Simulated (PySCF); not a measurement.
Al$_{2}$Br$_{6}$, singlet, at a GFN2-xTB geometry (such geometries of metal compounds can be far from the true shape).

PySCF was given this input:
```python
from pyscf import gto, scf, dft

mol = gto.M(
    atom='''
Al    1.766349   -0.015742   -0.034429
Al   -1.731907   -0.003355   -0.002372
Br    0.023208    1.743163   -0.035876
Br    2.719119    0.002993    1.990394
Br    2.664124   -0.041040   -2.084182
Br    0.011126   -1.761871    0.013627
Br   -2.647337    0.035334    2.039213
Br   -2.667156   -0.035588   -2.035338
''',
    basis='cc-pvdz',
    charge=0,
    spin=0,
    verbose=4,
)

mf = dft.RKS(mol)
mf.xc = 'camb3lyp'
mf = mf.density_fit(auxbasis='def2-universal-jkfit')
mf.kernel()
```

Q: Give the nuclear repulsion energy at the level DF-CAMB3LYP/cc-pVDZ in PySCF.

A: 3348.5465 Eh

Q: Estimate the Mulliken (on the basis functions themselves) charges in atom order that DF-CAMB3LYP/cc-pVDZ returns for this input.

A: Al1 0.43, Al2 0.43, Br3 -0.13, Br4 -0.15, Br5 -0.15, Br6 -0.13, Br7 -0.15, Br8 -0.15

Q: What HOMO energy does DF-CAMB3LYP/cc-pVDZ give?

A: -9.85 eV

Q: Predict the dipole moment from DF-CAMB3LYP/cc-pVDZ.

A: 0.01 D
